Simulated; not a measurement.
Geometry optimisation, DFT PBEsol, scalar-relativistic, plane waves, PAW.

The input (input.yaml):

```yaml
crystal:
  lattice:
    - [7.398, 0.0, 0.0]
    - [-3.699, 6.406856, 0.0]
    - [0.0, 0.0, 11.0]
  atoms:
    - { symbol: C, position: [0.0, 0.0, 0.0909091] }
    - { symbol: C, position: [0.2222222, 0.1111111, 0.0909091] }
    - { symbol: C, position: [0.0, 0.3333333, 0.0909091] }
    - { symbol: C, position: [0.2222222, 0.4444444, 0.0909091] }
    - { symbol: C, position: [0.0, 0.6666667, 0.0909091] }
    - { symbol: C, position: [0.2222222, 0.7777778, 0.0909091] }
    - { symbol: C, position: [0.3333333, 0.0, 0.0909091] }
    - { symbol: C, position: [0.5555556, 0.1111111, 0.0909091] }
    - { symbol: C, position: [0.3333333, 0.3333333, 0.0909091] }
    - { symbol: C, position: [0.5555556, 0.4444444, 0.0909091] }
    - { symbol: C, position: [0.3333333, 0.6666667, 0.0909091] }
    - { symbol: C, position: [0.5555556, 0.7777778, 0.0909091] }
    - { symbol: C, position: [0.6666667, 0.0, 0.0909091] }
    - { symbol: C, position: [0.8888889, 0.1111111, 0.0909091] }
    - { symbol: C, position: [0.6666667, 0.3333333, 0.0909091] }
    - { symbol: C, position: [0.8888889, 0.4444444, 0.0909091] }
    - { symbol: C, position: [0.6666667, 0.6666667, 0.0909091] }
    - { symbol: C, position: [0.8888889, 0.7777778, 0.0909091] }
    - { symbol: P, position: [0.8054934, 0.8317035, 0.24] }
    - { symbol: H, position: [0.6971714, 0.9450005, 0.2593636] }
    - { symbol: H, position: [0.6922013, 0.6100893, 0.2593636] }
    - { symbol: H, position: [1.0271074, 0.9400206, 0.2593636] }
basis:
  ecutwfc: 420.0
kpoints:
  mp_grid: { grid: [2, 2, 1] }
hamiltonian:
  xc: pbesol
  pseudopotentials: { kind: paw, paw: { folder: soft_1 } }
scf:
  occupations: { method: fermi_dirac, width: 0.05 }
  lower_state_search: "off"
relax:
  f_tol: 0.03
  max_steps: 60
  adjacent_minimum: "off"
output:
  write_density: true
  write_potential: true
  elf: true
  volumetric_format: npy
```

Launched with:

```bash
$ dft run input.yaml --threads 1 --pin off --max-ram 3072MiB --backend cpu --events-out ev --progress --plain --runs-dir out
```

Q: Where does it end, and by what steps?

A: It converged. The force dipped under the threshold on the way, but the program's further checks kept it going. Limits of this set-up: coarse k mesh, slab without dipole correction, no dispersion correction for a molecule that may bind weakly, PAW files made for another functional. After 41 steps the energy has fallen by 6.028 eV; H22 moved furthest, 3.00 Å. Parted: C17–P19 (2.00 → 3.78 Å), C18–P19 (1.86 → 3.50 Å).

```tsv
step	energy less start (eV)	largest force component (eV/Å)	accepted
0	0.0000	3.112	yes
2	-2.6427	1.482	yes
4	-3.7205	0.608	yes
6	-4.3788	1.627	yes
8	-5.0705	2.225	yes
10	-5.7763	0.321	yes
12	-5.9836	0.156	yes
14	-6.0040	0.563	no
16	-6.0161	0.048	yes
18	-6.0174	0.012	yes
20	-6.0180	0.058	yes
22	-6.0188	0.089	yes
24	-6.0196	0.094	yes
26	-6.0206	0.076	yes
28	-6.0216	0.073	yes
30	-6.0231	0.117	yes
32	-6.0246	0.021	yes
34	-6.0253	0.036	yes
36	-6.0262	0.069	yes
38	-6.0273	0.083	yes
40	-6.0278	0.032	yes
41	-6.0280	0.018	yes
```

```xyz
22
Lattice="7.3980 0.0000 0.0000 -3.6990 6.4069 0.0000 0.0000 0.0000 11.0000" Properties=species:S:1:pos:R:3
C -0.050 0.090 0.670
C 1.189 0.805 0.671
C -1.277 2.229 0.672
C -0.050 2.937 0.671
C -2.509 4.357 0.670
C -1.277 5.069 0.671
C 2.422 0.093 0.671
C 3.648 0.801 0.672
C 1.189 2.221 0.671
C 2.422 2.933 0.671
C -0.050 4.361 0.671
C 1.189 5.076 0.671
C 4.888 0.086 0.672
C 6.121 0.798 0.671
C 3.649 2.225 0.672
C 4.888 2.941 0.671
C 2.422 4.365 0.670
C 3.649 5.073 0.669
P 3.611 5.192 4.162
H 2.348 5.665 3.680
H 3.306 3.841 3.793
H 3.093 5.002 5.485
```

The run took 5.2 min on 1 thread of Arm Neoverse V1, on a shared host, peak memory 0.6 GiB.
